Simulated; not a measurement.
Reaction (ligand exchange at a Mo–C bond): `[CH3][Mo]([CH3])(=[S])=[S]` + NH₃ → `[CH3][Mo]([NH2])(=[S])=[S]` + CH₄

Computed with an electronic-structure code on PBE0-D4/def2-TZVP structures; ΔE is electronic, products minus reactants. CBS: MP2 limit from def2 TZ/QZ plus the TZ coupled-cluster correction, frozen cores. This one scheme is used for every species. Functionals use def2-TZVPP. def2 core potentials past Kr. For Mo outer-core shells are correlated without core-valence functions, which leaves a few kJ/mol of doubt a bond. Each species was taken in one conformer, which may not be the lowest.

```
         level  ΔE (kJ/mol)  difference from CCSD(T)/CBS
     r2SCAN-D4       -108.2                         -4.1
       PBE0-D4       -104.5                         -0.4
    r2SCAN0-D4       -105.8                         -1.7
  CAM-B3LYP-D4       -112.6                         -8.5
       ωB97X-V       -109.1                         -5.0
       r2SCANh       -107.4                         -3.3
         BHLYP       -109.3                         -5.2
       LC-ωPBE       -109.4                         -5.3
MP2/def2-TZVPP       -106.7                         -2.6
  HF/CBS(def2)       -107.3                         -3.2
   CCSD(T)/CBS       -104.1                            0
```

Largest T1 diagnostic among the species: 0.026, so the coupled-cluster value is less sure than usual.

At CCSD(T), def2-SVP lies −19.0 kJ/mol from the extrapolated value and def2-TZVPP −0.9 kJ/mol. Leaving LDA and LC-ωPBE aside and taking each functional with its dispersion term where it has one, the values, not all of them listed here, spread over 8.5 kJ/mol, from CAM-B3LYP-D4 to HSE06-D4. LDA lies −3.3 kJ/mol from PBE without D4.

CCSD(T)/CBS has its own doubt, a few kJ/mol and more with outer-core shells, so smaller differences from it don't rank the levels.

Wall-clock times of runs on species here (4 to 11 atoms): PBE0-D4/def2-TZVPP single point (4 runs), 0.25 to 4.8 s each; LC-wPBE/def2-TZVPP single point (3 runs), 0.75 to 4.1 s each; r2SCAN0-D4/def2-TZVPP single point (4 runs), 0.5 to 8.5 s each; wB97X-V/def2-TZVPP single point (4 runs), 0.75 to 13 s each; PBE0-D4/def2-TZVP relaxation (4 runs), 0.85 to 37 s each; CCSD(T)/def2-TZVPP single point (4 runs), 0.55 s to 7.8 min each. They ran on 2 to 4 threads of various AMD EPYC and Arm Neoverse processors (where recorded). Some hosts were shared with other jobs. The program was a development build.
